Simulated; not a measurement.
Correlation energies of C$_{3}$H$_{9}$InSe$_{3}$ by basis set

```xyz
16

C     1.0281   -1.5709    0.9262
Se   -0.2965   -2.5558   -0.1053
In    0.9727   -0.5678   -3.0583
Se   -1.5726   -0.8423   -1.0118
C    -2.3406   -0.0608    0.6004
Se    2.4551    0.9994   -1.5084
C     1.0384    2.0032   -0.5892
H     1.5862   -0.8857    0.2854
H     0.5461   -1.0522    1.7523
H     1.6996   -2.3338    1.3240
H    -3.0267    0.7167    0.2622
H    -2.8835   -0.8289    1.1470
H    -1.5606    0.3828    1.2149
H     0.7762    1.5022    0.3421
H     0.1505    2.0981   -1.2116
H     1.4277    2.9959   -0.3697
```

Total charge 0; spin multiplicity 1. Correlated methods include outer-core shells of In, Se, which these sets cover unevenly. Scalar relativity is left out up to krypton. In takes the def2 core potential. The bonds changed during the relaxation, so this is another structure than the one it started from. All single points use the PBE0-D4/def2-TZVP geometry. It is one conformer, not always the lowest. Frozen core, restricted reference.

```
     basis      HF (Eh)  MP2 corr.  CCSD corr.       (T)  CCSD(T) total
  def2-SVP  -7506.65364          ?           ?  -0.04030              ?
def2-TZVPP            ?   -1.64424    -1.67883  -0.06740              ?
def2-QZVPP  -7507.83791          ?           –         –              –
```

Q: Fill in the withheld values. (An estimate is asked.)

A: The calculation gave: def2-SVP MP2 corr.: -1.22498; def2-SVP CCSD corr.: -1.28329; def2-SVP CCSD(T) total: -7507.97723; def2-TZVPP HF (Eh): -7507.68941; def2-TZVPP CCSD(T) total: -7509.43564; def2-QZVPP MP2 corr.: -2.77801.

Wall-clock times of runs on this molecule (16 atoms): PBE0-D4/def2-TZVPP single point, 2.4 s; CCSD(T)/def2-SVP single point, 3.8 s; PBE0-D4/def2-TZVP relaxation, 41 s; PBE0-D4/def2-TZVP vibrational analysis, 2.5 min. They ran on one NVIDIA H100 GPU, with 4 threads of AMD EPYC 7R13. The hosts and some GPUs were shared with other jobs. The program was a development build.
